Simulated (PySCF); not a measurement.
## Calculated properties of C6H16S2Zn2 ((EtZn-mu-SMe)2)

Species: (EtZn-mu-SMe)2, C6H16S2Zn2 (singlet state).
Bonds: Zn1–C2, Zn1–S4, Zn1–S9, C2–C3, S4–C5, S4–Zn6, Zn6–C7, Zn6–S9, C7–C8, S9–C10. Hydrogens: H11, H12 on C2; H13, H14, H15 on C3; H16, H17, H18 on C5; H19, H20 on C7; H21, H22, H23 on C8; H24, H25, H26 on C10.

PBE0-D3(BJ)/def2-SVP geometry optimisation, gas phase (PySCF):

```yaml
Point_group: C1
Rotational_constants_A_B_C: 0.794, 0.409, 0.348 GHz
```

**CAM-B3LYP/def2-SVPD ground state and vertical TDDFT (core frozen in the response) (PySCF)**

```yaml
Dipole_moment: 1.46 D
HOMO_energy: -7.72 eV
LUMO_energy: -0.25 eV
HOMO–LUMO_gap: 7.47 eV
Lowest_singlet_excitation: 4.57 eV (271 nm, f = 0.001)
Strongest_line_among_the_15_lowest_singlet_transitions: S5 at 5.62 eV (221 nm, f = 0.263)
Lowest_triplet_excitation_Tamm–Dancoff: 4.38 eV
Static_isotropic_polarisability: 166.7 au
Electronic_spatial_extent_⟨r²⟩_about_the_centre_of_nuclear_charge: 3602 bohr²
```

From B3LYP/pcSseg-1 (pcSseg-2 on Zn) ground state and GIAO shieldings, non-relativistic (PySCF):

```yaml
13C_chemical_shifts_computed_TMS_as_zero_by_class: 15.0 (C3/C8), 13.2 (C5/C10), 7.3 (C2/C7) ppm
1H_chemical_shifts_computed_TMS_as_zero_by_class: 2.14 (H16/H17/H18/H24/H25/H26), 1.32 (H13/H14/H15/H21/H22/H23), 0.66 (H11/H12/H19/H20) ppm
```

Monoisotopic mass from the formula: 279.9276 u.

 With B = h/(8π²I), that is 505.379 GHz u Å² over I, the principal moments of inertia are 636.4, 1236.4 and 1450.3 u Å² (most abundant isotopes). The vertical singlet–triplet gap S1 − T1 is 0.19 eV (TDDFT singlet less Tamm–Dancoff triplet; S1: HOMO→LUMO, weight 0.93; T1: HOMO→LUMO, weight 0.86). The rotational constants make it an asymmetric top with κ = (2B − A − C)/(A − C) = -0.73, nearer the prolate limit (−1).

 NMR classes are plain means over equivalent atoms (diastereotopic ones count apart unless rotation or inversion swaps them), as if these changed places fast; in this geometry the members of some classes differ.

Wall time of the runs with 26 atoms in the input: B3LYP/pcSseg-1 Zn:pcSseg-2 NMR shielding, 65 s; TDDFT CAM-B3LYP/def2-SVPD, 2.7 min; PBE0-D3(BJ)/def2-SVP geometry optimisation, 7.6 min. They ran on 2 threads of AMD EPYC 9R45. This isn't a like-for-like benchmark. The hosts were shared, so the times are rough.
